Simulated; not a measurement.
Reactions of C$_{2}$H$_{7}$AlSn (`C=[C]([AlH2])[SnH3]`).

Isolated molecules relaxed with PBE0-D4/def2-TZVP; ΔE leaves out vibrations. CBS: MP2 limit from def2 TZ/QZ plus the TZ coupled-cluster correction, frozen cores. This one scheme is used for every species. def2 core potentials past Kr. For Sn outer-core shells are correlated without core-valence functions, which leaves a few kJ/mol of doubt a bond. One conformer a species, not always the lowest. Close contacts that the SMILES don't draw, and that count in the energies: Cl···B 2.18 Å in `B[SiH](N)Cl`.

(1) Order these by ΔE at CCSD(T)/CBS, lowest first. (An estimate is asked.)
A. `C=[C]([AlH2])[SnH3]` + `C=C(N)[SiH3]` → `C=C([SiH3])[NH][AlH2]` + `C=[CH][SnH3]`
B. `C=[C]([AlH2])[SnH3]` + `OCO` → `OC[O][SnH3]` + `C=[CH][AlH2]`
C. `C=[C]([AlH2])[SnH3]` + `CC(N)=S` → `CC(=S)[NH][AlH2]` + `C=[CH][SnH3]`
D. `C=[C]([AlH2])[SnH3]` + `OCS` → `SC[O][SnH3]` + `C=[CH][AlH2]`
E. `C=[C]([AlH2])[SnH3]` + `B[SiH](N)Cl` → `B[SiH](Cl)[SnH3]` + `C=[C](N)[AlH2]`

Largest T1 diagnostic: 0.017, for `CC(=S)[NH][AlH2]`.

Results:

(1) A (-86.2 kJ/mol), C (-77.9 kJ/mol), D (-48.1 kJ/mol), B (-17.7 kJ/mol), E (+58.8 kJ/mol).

Wall times of runs on species here (7 to 13 atoms): PBE0-D4/def2-TZVP relaxation (14 runs), 6 s to 3 min each; PBE0-D4/def2-TZVP vibrational analysis (8 runs), 35 s to 2.6 min each. They ran on 2 to 4 threads of various AMD EPYC, Arm Neoverse and Intel Xeon processors (where recorded). Some hosts were shared with other jobs. The program was a development build.
